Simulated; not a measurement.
A set of 12 reactions (ligand exchange), with CCSD(T)/CBS values in kJ/mol:

```csv
reaction,ΔE
`[CH3][Ta]([OH])([OH])=[S]` + H–F → `[OH][Ta]([OH])([F])=[S]` + CH₄,-172.9
`F[SiH]([SiH3])Cl` + NH₃ → `N[SiH](F)Cl` + SiH₄,-80.8
`[OH][Al]([F])[SiH3]` + CH₃SH → `C[S][Al]([OH])[SiH3]` + H–F,78.3
`C[S][Zn][SH]` + HBr → `C[S][Zn][Br]` + H₂S,-55.6
`F/C=[C](\F)[AlH2]` + `C/N=C/[SeH]` → `C/N=C\[Se][AlH2]` + `F/C=C/F`,-101.8
`CC[SiH2][SiH2]F` + `O[SiH3]` → `CC[SiH2]O[SiH3]` + `F[SiH3]`,-120.4
`F[SiH]([SiH3])Cl` + CH₃NH₂ → `CN[SiH]([SiH3])Cl` + H–F,66.0
`C[Se][Zr]([OH])([OH])[OH]` + H–F → `[OH][Zr]([OH])([OH])[F]` + `C[SeH]`,-75.4
`[CH3][Y]([Cl])[Cl]` + H–F → `[CH3][Y]([F])[Cl]` + HCl,4.2
`[NH2][Al]([NH2])[O][SiH3]` + NH₃ → `[NH2][Al]([NH2])[NH2]` + `O[SiH3]`,82.2
`[NH2][GaH][AlH2]` + `O[SiH2]O` → `[NH2][GaH][O][SiH2]O` + `[AlH3]`,-59.2
`[SiH3][NH][SnH2][SiH3]` + H₂S → `[SiH3][SnH2][SH]` + `N[SiH3]`,-53.1
```

Gas-phase electronic energies from the program, PBE0-D4/def2-TZVP geometries. CCSD(T)/CBS is the MP2 limit (def2-TZVPP, def2-QZVPP) plus CCSD(T) − MP2 in def2-TZVPP, frozen cores. This one scheme is used for every species. Double bonds are as drawn, so ΔE can hold a change between cis and trans. DFT in def2-TZVPP. B3LYP here is the variant with VWN-RPA as its local correlation; programs differ in this. Elements past krypton have def2 core potentials. For Br, Ga, Se, Sn, Ta, Y, Zr outer-core shells are correlated without core-valence functions, which leaves a few kJ/mol of doubt a bond. Scalar relativity is left out up to krypton. Each species was taken in one conformer, which may not be the lowest.

(1) Give the mean, mean absolute and largest difference (level minus CCSD(T)/CBS, kJ/mol) for: PBE-D4, r2SCAN-D4, PBE0-D4, B3LYP-D4, ωB97X-V, ωB97M-V, PBE, r2SCAN, PBE0, B3LYP, HF/def2-TZVPP, SCS-MP2/def2-TZVPP, SCS-MP2/def2-QZVPP, CCSD/CBS(def2). (Best estimate.)

The largest T1 diagnostic in the set is 0.020, for `[OH][Ta]([OH])([F])=[S]` (customary mark 0.02).

CCSD(T)/CBS is a level of theory with its own doubt, and the functionals carry their triple-zeta basis error, so these figures describe this set and don't rank the functionals.

## Answers

(1) The calculation gave: 
| level | mean | mean absolute | largest |
| --- | --- | --- | --- |
| PBE-D4 | 2.2 | 11.2 | 28.6 |
| r2SCAN-D4 | -1.4 | 6.8 | -21.6 |
| PBE0-D4 | 1.1 | 6.8 | 18.6 |
| B3LYP-D4 | -1.9 | 5.6 | -18.2 |
| ωB97X-V | -2.4 | 6.8 | -20.7 |
| ωB97M-V | -2.5 | 5.7 | -15.0 |
| PBE | 2.7 | 13.5 | 30.9 |
| r2SCAN | -1.3 | 7.9 | -22.9 |
| PBE0 | 1.6 | 8.8 | 20.7 |
| B3LYP | -1.0 | 11.3 | -24.6 |
| HF/def2-TZVPP | -5.2 | 18.1 | -27.4 |
| SCS-MP2/def2-TZVPP | -2.0 | 5.8 | -13.1 |
| SCS-MP2/def2-QZVPP | -2.3 | 5.1 | -12.2 |
| CCSD/CBS(def2) | -0.4 | 2.5 | -5.8 |

Wall-clock times of runs on species here (2 to 15 atoms): PBE-D4/def2-TZVPP single point (40 runs), 0.2 to 6 s each on 2 to 4 threads, plus one NVIDIA H100 GPU for 2 of the runs; B97M-V/def2-TZVPP single point (33 runs), 0.45 to 23 s each on 2 to 4 threads, plus one NVIDIA H100 GPU for one of the runs; CCSD(T)/def2-QZVPP single point (11 runs), 0.75 to 49 s each on 2 to 4 threads; PBE0-D4/def2-TZVP vibrational analysis (33 runs), 1.2 s to 6.6 min each on 2 to 4 threads, plus one NVIDIA H100 GPU for one of the runs. They ran on various AMD EPYC, Arm Neoverse and Intel Xeon processors (where recorded). Some hosts and some GPUs were shared, so the times are rough. The program was a development build.
